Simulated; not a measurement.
Interaction energy ladder

The pair of CH$_{4}$S (SMILES CS, atoms 1–6) and BH$_{3}$O$_{3}$ (SMILES OB(O)O, atoms 7–13), both closed shells, in one local arrangement (a lower one may exist), relaxed at PBE0-D4/def2-TZVP:

C1  (-0.478, -0.255, -2.178)
S2  (0.627, 1.160, -1.978)
H3  (-0.153, -0.892, -2.999)
H4  (-1.461, 0.153, -2.414)
H5  (-0.537, -0.824, -1.251)
H6  (1.688, 0.474, -1.524)
O7  (-0.414, 0.123, 3.086)
B8  (-0.052, 0.240, 1.769)
O9  (-0.358, 1.401, 1.149)
O10  (0.591, -0.757, 1.055)
H11  (-0.202, -0.715, 3.497)
H12  (-0.050, 1.436, 0.228)
H13  (0.800, -1.545, 1.559)
(Å)

Program: an electronic-structure code. Basis: def2-TZVPPD, with def2-QZVPPD for the basis limit. Cores are frozen in the correlated methods. B3LYP uses VWN-RPA correlation. Extrapolation: Hartree–Fock as exp(−7.88 √X), correlation as X^−2.97. Interaction energies count from these two fragments, frozen as in the pair, with the counterpoise correction; negative means bound.

**Question.** What is the interaction energy by CCSD(T) at an estimated basis limit (MP2 extrapolated from triple and quadruple zeta, plus CCSD(T) − MP2 in triple zeta)? (Judge from chemistry; the value comes from the calculation.)

**Answer.** By the calculation: -23.4 kJ/mol. Hartree–Fock alone gives -4.5 kJ/mol at the basis limit. It counts from the two fragments frozen as in the pair.

The same quantity by other methods in triple zeta, and each one's difference from that estimate:
```csv
method,E_int (kJ/mol),difference
PBE-D4,-28.2,-4.8
revPBE-D4,-25.6,-2.2
BLYP-D4,-25.8,-2.4
r2SCAN-D4,-25.9,-2.5
B97M-V,-23.9,-0.5
PBE0-D4,-26.4,-3.0
B3LYP-D4,-25.6,-2.2
HSE06-D4,-26.3,-2.9
wB97X-V,-23.5,-0.1
wB97M-V,-23.3,0.1
B2PLYP,-17.8,5.6
HF,-4.5,18.8
MP2,-22.2,1.2
CCSD,-18.1,5.3
CCSD(T),-21.1,2.3
```
Differences are method less estimate.

**Question.** Which atoms make the shortest contact between the fragments?

**Answer.** S2 and H12, 2.32 Å apart.

Energy to bend the free fragments (PBE0-D4 minima) into their shapes in the pair, CCSD(T)/def2-TZVPPD: CH$_{4}$S 0.3 kJ/mol; BH$_{3}$O$_{3}$ 1.1 kJ/mol. This must be added to the interaction energy to get the binding energy from relaxed fragments.

Basis-set superposition shift (counterpoise-corrected less uncorrected): CCSD(T) 4.2; MP2 4.1; HF 0.4; PBE0-D4 0.4; wB97M-V 0.5 kJ/mol.

No T1 diagnostic of these runs exceeds 0.013.

For scale, one of the runs: CCSD(T)/def2-TZVPPD, 364 basis functions, launched by `dft run in.yaml --threads 2 --pin off --events-out ev --progress --plain --max-ram 32768MiB --backend cuda --devices 0, --max-vram 18GiB`. The run took 8.5 s on 2 CPU threads and a share of one NVIDIA H100 (shared host), with 0.84 GiB of host memory at its peak.
